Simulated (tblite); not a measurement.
Compound: C7H9NSi.
Numbering: `[H]/[N:9]=[CH:8]\[C:7]#[C:6][C:5]1=[CH:4][SiH2:3][C@H:2]1[CH3:1]` (hydrogens: H10, H11, H12 on C1; H13 on C2; H14, H15 on Si3; H16 on C4; H17 on C8; H18 on N9)

Computed with GFN2-xTB (tblite), gas phase: L-BFGS steps from a force-field or distance-geometry start until the largest atomic force falls under 0.01 eV/Å.

Step 5: E = -654.9288 eV
```
atom  x, y, z in Å  |  force x, y, z in eV/Å
C1     -1.7868   -1.2827   -0.3745    0.044  -0.073   0.160
C2     -1.3480   -0.3562    0.7376    0.003   0.077   0.056
Si3    -2.4435    1.2256    0.7117    0.132   0.238   0.032
C4     -0.7117    1.7129    0.1736    0.194  -0.351   0.151
C5     -0.1521    0.4800    0.3043   -0.201   0.534   0.021
C6      1.1551    0.0240    0.0470   -0.267   0.156   0.115
C7      2.2731   -0.4020   -0.1681    0.155  -0.104  -0.019
C8      3.6324   -0.7838   -0.3825   -0.250   0.121   0.052
N9      4.6437   -0.0296   -0.2976   -0.159  -0.018   0.002
H10    -2.8348   -1.5235   -0.2318   -0.031  -0.347  -0.084
H11    -1.1780   -2.1772   -0.3864   -0.009  -0.258  -0.212
H12    -1.6859   -0.7443   -1.3157    0.000  -0.219  -0.086
H13    -1.2121   -0.8523    1.6999    0.070  -0.216  -0.167
H14    -3.4581    1.2348   -0.3498    0.021   0.025   0.191
H15    -2.8809    1.7295    2.0070   -0.101   0.014   0.004
H16    -0.2773    2.6393   -0.1163    0.526   0.311  -0.253
H17     3.8327   -1.8249   -0.6371   -0.171   0.068   0.028
H18     4.4235    0.9366   -0.0574    0.043   0.044   0.009
```

Step 6: E = -654.9765 eV
```
atom  x, y, z in Å  |  force x, y, z in eV/Å
C1     -1.7857   -1.2909   -0.3660    0.039  -0.094   0.014
C2     -1.3482   -0.3535    0.7439    0.021   0.091  -0.089
Si3    -2.4335    1.2411    0.7135    0.046   0.172   0.050
C4     -0.6987    1.7360    0.1737    0.120  -0.472   0.173
C5     -0.1547    0.4953    0.3105   -0.188   0.353  -0.020
C6      1.1483    0.0289    0.0523   -0.369   0.234   0.127
C7      2.2572   -0.4129   -0.1675    0.482   0.047  -0.023
C8      3.6269   -0.7699   -0.3800   -0.557  -0.254   0.020
N9      4.6454   -0.0342   -0.2987   -0.144   0.304   0.063
H10    -2.8341   -1.5475   -0.2419    0.011  -0.238   0.029
H11    -1.1831   -2.1913   -0.4069    0.037  -0.168  -0.015
H12    -1.6863   -0.7671   -1.3122   -0.006  -0.055  -0.165
H13    -1.2070   -0.8741    1.6948    0.065  -0.037  -0.165
H14    -3.4616    1.2358   -0.3421    0.098   0.045   0.230
H15    -2.8896    1.7319    2.0126   -0.051   0.005  -0.068
H16    -0.2445    2.6555   -0.1321    0.371   0.097  -0.150
H17     3.8189   -1.8075   -0.6317   -0.117  -0.164  -0.037
H18     4.4214    0.9306   -0.0586    0.143   0.135   0.024
```

Step 7: E = -654.9961 eV
```
atom  x, y, z in Å  |  force x, y, z in eV/Å
C1     -1.7846   -1.2964   -0.3621    0.026  -0.093  -0.112
C2     -1.3481   -0.3510    0.7458    0.000   0.051  -0.158
Si3    -2.4285    1.2513    0.7155    0.044   0.100   0.051
C4     -0.6908    1.7465    0.1753    0.071  -0.304   0.127
C5     -0.1568    0.5041    0.3136   -0.112   0.158  -0.030
C6      1.1434    0.0338    0.0561   -0.109   0.140   0.066
C7      2.2517   -0.4154   -0.1665    0.169   0.219   0.050
C8      3.6157   -0.7681   -0.3787   -0.006   0.061   0.049
N9      4.6442   -0.0312   -0.2981   -0.560  -0.138  -0.004
H10    -2.8334   -1.5632   -0.2464    0.063  -0.162   0.081
H11    -1.1849   -2.2009   -0.4171    0.049  -0.083   0.088
H12    -1.6866   -0.7794   -1.3129   -0.018  -0.012  -0.144
H13    -1.2033   -0.8852    1.6894    0.061   0.056  -0.146
H14    -3.4617    1.2370   -0.3345    0.103   0.059   0.210
H15    -2.8947    1.7332    2.0143   -0.033   0.017  -0.065
H16    -0.2231    2.6629   -0.1416    0.243  -0.080  -0.061
H17     3.8101   -1.8016   -0.6296   -0.091  -0.276  -0.066
H18     4.4227    0.9299   -0.0588    0.100   0.288   0.063
```

Q: Estimate the geometry and energy of step 8. (The exact step hangs on the optimiser's Hessian estimate; all steps are aligned on step 7, rigid shifts and turns removed.)

A: E = -655.0149 eV, largest force 0.308 eV/Å
```
atom  x, y, z in Å  |  force x, y, z in eV/Å
C1     -1.7831   -1.3026   -0.3609    0.016  -0.076  -0.204
C2     -1.3483   -0.3483    0.7449   -0.027   0.001  -0.217
Si3    -2.4235    1.2620    0.7183    0.076   0.006   0.046
C4     -0.6821    1.7526    0.1785   -0.037   0.156   0.021
C5     -0.1601    0.5136    0.3158    0.079  -0.249  -0.019
C6      1.1393    0.0399    0.0603    0.019   0.086   0.027
C7      2.2470   -0.4124   -0.1641   -0.079   0.282   0.094
C8      3.6068   -0.7651   -0.3767   -0.122  -0.188  -0.002
N9      4.6319   -0.0318   -0.2978   -0.224   0.115   0.028
H10    -2.8317   -1.5802   -0.2486    0.113  -0.085   0.109
H11    -1.1855   -2.2112   -0.4243    0.057   0.015   0.160
H12    -1.6872   -0.7905   -1.3164   -0.034  -0.007  -0.100
H13    -1.1989   -0.8937    1.6814    0.054   0.123  -0.106
H14    -3.4598    1.2393   -0.3237    0.071   0.073   0.150
H15    -2.8998    1.7348    2.0145   -0.023   0.040  -0.026
H16    -0.2003    2.6666   -0.1508    0.099  -0.268   0.045
H17     3.8006   -1.8016   -0.6291   -0.104  -0.192  -0.046
H18     4.4257    0.9350   -0.0577    0.065   0.168   0.038
```

The energy changes by -0.0188 eV. The first-order estimate −F·Δx gives -0.0278 eV and the mean of the old and new forces, exact on a quadratic surface, -0.0188 eV. The step makes an angle of 57° with the force vector and moves no atom by more than 0.025 Å.

What follows is the cost of the whole relaxation. On an Arm Neoverse N1 with one thread, shared host with 64 logical CPUs at a one-minute load of 58, this took 1.1 s.
